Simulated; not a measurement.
Reaction (formal exchange of groups at a C–Si bond): `BCC[SiH2]Cl` + `[ZnH2]` → `BC[CH2][ZnH]` + `[SiH3]Cl`

Gas-phase electronic energies from the program, PBE0-D4/def2-TZVP geometries. CCSD(T)/CBS is the MP2 limit (def2-TZVPP, def2-QZVPP) plus CCSD(T) − MP2 in def2-TZVPP, frozen cores. This one scheme is used for every species. DFT in def2-TZVPP. B3LYP here is the variant with VWN-RPA as its local correlation; programs differ in this. Scalar relativity is left out up to krypton. One conformer a species, not always the lowest.

Problem. Is it downhill or uphill in electronic energy at CCSD(T)/CBS, and by how much? (Best estimate.)

Solution. The calculation gave: Uphill: ΔE = +26.3 kJ/mol.

Problem. What do these levels give: B2PLYP, PBE, B3LYP, HF/def2-QZVPP, SCS-MP2/def2-QZVPP, CCSD/CBS(def2)? (An estimate is asked.)

Solution. The calculation gave: B2PLYP 25.3, PBE 23.5, B3LYP 24.7, HF/def2-QZVPP 35.8, SCS-MP2/def2-QZVPP 25.0, CCSD/CBS(def2) 27.6 kJ/mol.

Largest T1 diagnostic among the species: 0.016.

The D4 term adds +5.9 kJ/mol with B3LYP and +3.6 kJ/mol with PBE0; it sums over pairs of atoms, weighted by their polarisabilities, and B3LYP, whose exchange is more repulsive, gets the larger term. In def2-TZVPP, CCSD(T) changes the Hartree–Fock value by −9.7 kJ/mol (the triples alone add −1.3 kJ/mol) and MP2 by −12.0 kJ/mol.

Wall times of runs on species here (3 to 13 atoms): PBE0-D4/def2-TZVPP single point (4 runs), 0.75 to 3.7 s each; CCSD(T)/def2-TZVPP single point (2 runs), 2.6 s to 3.3 min each. They ran on 2 to 4 threads of AMD EPYC 7B13 or AMD EPYC 7R43 (where recorded). Some hosts were shared, and the program was a development build.
